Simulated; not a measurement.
Species: Md XXXIV. Configuration: [Xe] 4f14.

All-electron calculation, scalar-relativistic Kohn-Sham, LDA (Slater exchange, VWN5 correlation), spin-polarised, spherical densities, finite nucleus; Fermi nuclear charge, rms radius 5.89 fm (estimated from 0.836 A^(1/3) + 0.57 fm). Program: a radial shooting solver on a logarithmic mesh with Libxc functionals.

Energy parts (hartree):
total: -35107.4230
kinetic: 43228.3561
electron-nucleus: -88031.2408
Hartree: 10196.9177
exchange-correlation: -501.4560

Orbitals (lengths in bohr, moments of r in powers of bohr; <r^-3> diverges for s and p1/2; r(90%) holds 90 % of the orbital's charge):
orbital  occ.  eigenvalue (hartree)  <r^-3>  r(90%)
1s          2             -5407.038       -  0.0221
2s          2             -1079.633       -  0.0778
2p          6             -871.7162   71410  0.0779
3s          2             -307.7446       -   0.188
3p          6             -251.1741   18030   0.201
3d         10             -209.0749    1824   0.190
4s          2             -108.3987       -   0.390
4p          6             -89.80321    5082   0.428
4d         10             -73.65782   481.3   0.449
4f         14             -57.58759   113.2   0.444
5s          2             -50.08890       -   0.731
5p          6             -43.32935    1647   0.804

The highest occupied level is 5p at -1179.1 eV. For comparison, the ionisation energy in NIST's Atomic Spectra Database is 1160 eV (theoretical). In exact Kohn-Sham theory the highest level is minus the ionisation energy, but local and semilocal functionals leave it too shallow, through self-interaction and a potential that decays too fast; potentials with the right tail come closer.

Beside tabulated values, note that scalar-relativistic runs lack spin-orbit coupling.

The run behind this needed 0.25 s (wall time) on one thread (processor not recorded).
